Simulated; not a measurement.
Species: Cm I. Configuration: [Rn] 5f8 6d1 7s1 (not the ground configuration). All-electron calculation, scalar-relativistic Kohn-Sham, BLYP, spin-unpolarised, spherical densities, point nucleus. Program: a radial shooting solver on a logarithmic mesh with Libxc functionals.

Normalised radial functions P(r) = r R(r), r in bohr:

| r | 5d | 5f |
|---|---|---|
| 0.001393 | 0.0001 | 0.0000 |
| 0.001934 | 0.0002 | 0.0000 |
| 0.002685 | 0.0005 | 0.0000 |
| 0.003727 | 0.0011 | 0.0000 |
| 0.005173 | 0.0025 | 0.0000 |
| 0.007182 | 0.0058 | 0.0000 |
| 0.00989 | 0.0131 | 0.0002 |
| 0.01373 | 0.0292 | 0.0005 |
| 0.01906 | 0.0626 | 0.0016 |
| 0.02646 | 0.1264 | 0.0048 |
| 0.03673 | 0.2340 | 0.0139 |
| 0.05099 | 0.3808 | 0.0371 |
| 0.07021 | 0.5054 | 0.0878 |
| 0.09747 | 0.4763 | 0.1864 |
| 0.1353 | 0.1381 | 0.3311 |
| 0.1878 | -0.4307 | 0.4609 |
| 0.2607 | -0.7376 | 0.4390 |
| 0.362 | -0.2710 | 0.1437 |
| 0.4985 | 0.6942 | -0.3506 |
| 0.692 | 1.2938 | -0.8010 |
| 0.9606 | 1.0508 | -0.9389 |
| 1.333 | 0.4783 | -0.7793 |
| 1.851 | 0.1225 | -0.5106 |
| 2.549 | 0.0170 | -0.2860 |
| 3.539 | 0.0010 | -0.1381 |
| 4.912 | 0.0000 | -0.0581 |
| 6.819 | 0.0000 | -0.0202 |
| 9.467 | 0.0000 | -0.0053 |
| 13.14 | 0.0000 | -0.0009 |

5d: eigenvalue -115.77 eV, 2 radial nodes at r = 0.147, 0.398 bohr, <r> = 0.806 bohr, 90 % of the charge inside 1.17 bohr. 5f: eigenvalue -2.547 eV, 1 radial node at r = 0.401 bohr, <r> = 1.31 bohr, 90 % of the charge inside 2.17 bohr.

Run time: the calculation behind this took 0.2 s (wall time) on one thread (processor not recorded).
